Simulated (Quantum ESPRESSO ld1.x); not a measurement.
The numbers below are computed, except where a source is named.
Am15+, configuration [Hg] (the NIST ground configuration).

Level of theory: scalar-relativistic Kohn-Sham, LDA (Slater exchange, VWN5 correlation), spin-polarised, spherical densities, point nucleus (ld1.x of Quantum ESPRESSO 7.5).

Energy parts (hartree):
| part | energy |
|---|---|
| total | -30314.679 |
| kinetic | 36232.021 |
| electron-nucleus | -76469.062 |
| Hartree | 10397.319 |
| exchange-correlation | -474.956 |

Orbitals (lengths in bohr, moments of r in powers of bohr; <r^-3> diverges for s and p1/2):
orbital  occ.  eigenvalue (hartree)      <r>  <1/r>       <r^4>  <r^-3>
1s          2              -4624.81  0.01299  130.6   1.642e-07       -
2s          2              -883.767  0.05455  30.77  0.00002215       -
2p          6              -726.989  0.05133  25.16  0.00002091   54520
3s          2              -233.056   0.1408  11.30   0.0007802       -
3p          6              -189.912   0.1459  9.735   0.0009557   13400
3d         10              -154.475   0.1329  8.999   0.0007405    1444
4s          2              -67.9164   0.3037  4.946     0.01546       -
4p          6              -53.8323   0.3287  4.309     0.02183    3595
4d         10              -40.3676   0.3400  3.895     0.02702   355.9
4f         14              -26.3426   0.3324  3.560     0.02901   80.96
5s          2              -22.8453   0.6184  2.286      0.2524       -
5p          6              -18.3010   0.6913  1.979      0.4003   930.8
5d         10              -13.6467   0.7816  1.700      0.6800   81.01
6s          2              -10.3372    1.177  1.155       3.143       -

The highest occupied level is 6s at -281.29 eV. The density falls to 0.001 e/bohr^3 at r = 2.20 bohr.

Cost: the calculation behind this took 0.98 s of wall time on one thread (processor not recorded).
